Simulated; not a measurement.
The numbers below are computed, except where a source is named.
Species: Se4+. Configuration: [Ne] 3s2 3p5 3d10 4s2 4d1 (not the ground configuration). Level of theory: scalar-relativistic Kohn-Sham, r2SCAN, spin-polarised, spherical densities, finite nucleus; open shells are filled with parallel spins first; meta-GGA in the generalised Kohn-Sham scheme; Fermi nuclear charge, rms radius 4.14 fm (a radial shooting solver on a logarithmic mesh with Libxc functionals).

Unscreened Slater integrals over Kohn-Sham orbitals (hartree). They are taken over the spin-up orbitals.

integral,value
"F0(4d,4d)",0.40523
"F2(4d,4d)",0.21268
"F4(4d,4d)",0.14214
"F0(4d,4s)",0.46706
"G2(4d,4s)",0.19139
"F0(4d,3d)",0.53766
"F2(4d,3d)",0.097940
"F4(4d,3d)",0.042681
"G0(4d,3d)",0.036049
"G2(4d,3d)",0.038304
"G4(4d,3d)",0.028233
"F0(4d,3p)",0.53788
"F2(4d,3p)",0.091043
"G1(4d,3p)",0.028351
"G3(4d,3p)",0.024376
"F0(4s,4s)",0.58513
"F0(4s,3d)",0.73871
"G2(4s,3d)",0.068069
"F0(4s,3p)",0.74182
"G1(4s,3p)",0.055137
"F0(3d,3d)",1.5232
"F2(3d,3d)",0.73307
"F4(3d,3d)",0.46201
"F0(3d,3p)",1.5322
"F2(3d,3p)",0.73917
"G1(3d,3p)",0.89253
"G3(3d,3p)",0.55503
"F0(3p,3p)",1.5562
"F2(3p,3p)",0.78262

Derived for the open shells (J is the average intra-shell exchange parameter used in DFT+U). 3p: J = F2/5 = 0.1565 hartree. 4d: Racah B = F2/49 - 5 F4/441 = 0.002729 hartree, C = 35 F4/441 = 0.01128 hartree, C/B = 4.13, F4/F2 = 0.668, J = (F2 + F4)/14 = 0.02534 hartree.

Timing: the run behind this needed 0.16 s of wall time on one thread (processor not recorded).
